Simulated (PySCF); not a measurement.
Compound: C7H14GeO.
Bonds: Ge1–O2, O2–C3, C3–C4, C4–C5, C5–C6, C6–C7, C7–C8, C5–C9, C3–C9, C5–C8. Hydrogens: H10, H11, H12 on Ge1; H13 on C3; H14, H15 on C4; H16, H17 on C6; H18, H19 on C7; H20, H21 on C8; H22, H23 on C9.

A linear-response calculation (PySCF, def2-SVPD basis, gas phase, vertical, core orbitals frozen in the response) gave these numbers; the functional is withheld.

Orbital energies (eV): HOMO-3 -8.12, HOMO-2 -8.11, HOMO-1 -7.76, HOMO -7.14, LUMO -0.06, LUMO+1 0.07, LUMO+2 0.51.

```
state  E (eV)       f  main configurations (H = HOMO, L = LUMO)
   S1    6.07  0.0040                                 H→L (95%)
   S2    6.42  0.0085                               H→L+1 (98%)
   S3    6.84   0.060                               H-1→L (88%)
   S4    6.94  0.0057                               H→L+2 (95%)
   S5    7.12   0.035                             H-1→L+1 (89%)
   S6    7.23  0.0025                               H→L+3 (89%)
```

Triplets, Tamm–Dancoff:

| state | E (eV) | λ (nm) | main configurations (H = HOMO, L = LUMO) |
| --- | --- | --- | --- |
| T1 | 5.81 | 213.6 | H→L (90%) |
| T2 | 6.30 | 196.7 | H→L+1 (94%) |
| T3 | 6.51 | 190.6 | H-1→L (85%), H-4→L (8%) |
| T4 | 6.86 | 180.8 | H→L+2 (89%) |

Vertical ionisation energy by ΔSCF with the same functional: 8.99 eV. Mean static polarisability: 114.6 au.

Problem. Name the functional.
A. PBE
B. wB97X-D
C. HF
D. B3LYP

Solution. D. B3LYP is a global hybrid with 20% exact exchange. In this run −ε(HOMO) = 7.14 eV differs from the ΔSCF value by -1.85 eV, and S1 differs from the orbital gap of 7.08 eV by -1.01 eV. The ratio −ε(HOMO)/IP is 0.79. Small neutral molecules mostly give 0.67 to 0.83 with B3LYP, 0.5 to 0.7 with PBE, 0.89 to 0.99 with wB97X-D; Hartree–Fock can't fall below 1, since the ion's relaxation only lowers the ΔSCF value. The other options: PBE, a GGA without exact exchange; HF, time-dependent Hartree–Fock, 100% exact exchange; wB97X-D, range-separated, 22% exact exchange at short range and 100% at long range (ω = 0.2 bohr⁻¹).

Theory: TDDFT B3LYP/def2-SVPD, vertical, gas phase, core orbitals frozen in the response in PySCF 2.14.0, density-fitted response routines. Geometry: PBE0-D3(BJ)/def2-SVP, one conformer, isolated molecule. Relativistic effects, spin–orbit coupling among them, are left out although an element past zinc is present.

Shape of the structure used: `[GeH3:1][O:2][CH:3]1[CH2:4][C:5]2([CH2:6][CH2:7][CH2:8]2)[CH2:9]1`: Ge1–O2–C3–C4 178°.

Timing: the TDDFT B3LYP/def2-SVPD run behind this (23 atoms in its input) took 11 min (wall time) on one thread of Arm Neoverse V1, with a peak memory of 1.4 GiB. The host was shared, so the time is rough.
